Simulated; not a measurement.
Tl III, 79 electrons, occupied as [Xe] 4f14 5d10 6s1 (the NIST ground configuration).

Method: Dirac Kohn-Sham, PBE, spin-unpolarised, spherical densities, finite nucleus; Fermi nuclear charge, rms radius 5.4759 fm; computed with a radial shooting solver on a logarithmic mesh with Libxc functionals.

Energy parts (eV):
| part | energy |
|---|---|
| total | -551917.22 |
| kinetic | 638969.41 |
| electron-nucleus | -1392737.71 |
| Hartree | 212229.02 |
| exchange-correlation | -10377.95 |

Orbitals (lengths in bohr, moments of r in powers of bohr; r(90%) holds 90 % of the orbital's charge):
orbital  occ.  eigenvalue (eV)  r(90%)       <r^4>
1s1/2       2        -85450.73  0.0299   3.762e-07
2s1/2       2        -15217.27   0.107  0.00005419
2p1/2       2        -14613.30  0.0934  0.00003201
2p3/2       4        -12547.87   0.105  0.00005093
3s1/2       2        -3645.466   0.261    0.001961
3p1/2       2        -3371.836   0.252    0.001701
3p3/2       4        -2912.670   0.275    0.002394
3d3/2       4        -2459.175   0.248    0.001576
3d5/2       6        -2361.106   0.254    0.001745
4s1/2       2        -827.4425   0.562     0.04332
4p1/2       2        -709.3077   0.571     0.04586
4p3/2       4        -597.6788   0.620     0.06370
4d3/2       4        -404.4141   0.646     0.07443
4d5/2       6        -383.5842   0.662     0.08213
4f5/2       6        -134.1377   0.740      0.1337
4f7/2       8        -129.5386   0.751      0.1415
5s1/2       2        -148.4270    1.25       1.081
5p1/2       2        -108.7745    1.36       1.494
5p3/2       4         -88.5739    1.50       2.203
5d3/2       4         -34.5131    2.03       7.401
5d5/2       6         -32.2600    2.11       8.626
6s1/2       1         -25.3544    3.29       50.47

The highest occupied level is 6s1/2 at -25.354 eV. The density falls to 0.001 e/bohr^3 at r = 3.61 bohr. For comparison, the ionisation energy in NIST's Atomic Spectra Database is 29.852 eV (measured). In exact Kohn-Sham theory the highest level is minus the ionisation energy, but local and semilocal functionals leave it too shallow, through self-interaction and a potential that decays too fast; potentials with the right tail come closer. Summed over all electrons, <r^2> = 44.15 bohr^2, which gives a Langevin (diamagnetic) susceptibility term of -35 x 10^-6 cm^3/mol. The electron density at the nucleus is 2.523e+06 e/bohr^3.

Beside tabulated values, note that spin-unpolarised runs miss the spin-polarisation part of the exchange energy of open shells.

Timing: the calculation behind this took 0.14 s (wall time) on one thread (processor not recorded).
